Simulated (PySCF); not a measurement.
Someone meant to run MN15/cc-pVDZ run with PySCF on C$_{2}$H$_{2}$N (SMILES [CH2]C#N), doublet, geometry from GFN2-xTB.

The PySCF input:
```python
from pyscf import gto, scf, dft

mol = gto.Mole()
mol.atom = '''
    C     0.00333613   -0.16861170   -1.16204150
    C    -0.00051194    0.02587429    0.17832093
    N    -0.00381510    0.19281948    1.32887713
    H     0.93232340   -0.24906440   -1.69689616
    H    -0.92256280   -0.24424744   -1.70292033
'''
mol.basis = 'cc-pvdz'
mol.verbose = 4
mol.build()

mf = dft.UKS(mol)
mf.xc = 'mn15'
mf.kernel()
mf.analyze()
```

Output, abridged:

```
Traceback (most recent call last):
  File "input.py", line 13, in <module>
  File "site-packages/pyscf/gto/mole.py", line 2604, in build
  File "site-packages/pyscf/gto/mole.py", line 2392, in nelec
RuntimeError: Electron number 21 and spin 0 are not consistent
Note mol.spin = 2S = Nalpha - Nbeta, not 2S+1
```

**Question.** Why isn't this the intended calculation, and what should change?

**Answer.** spin was left out for an open shell. The program stops before any SCF cycle: `RuntimeError: Electron number 21 and spin 0 are not consistent`. Mend: spin=1.
```diff
 mol.basis = 'cc-pvdz'
+mol.spin = 1
 mol.build()
```
The mended run converges to -131.93327 Eh.
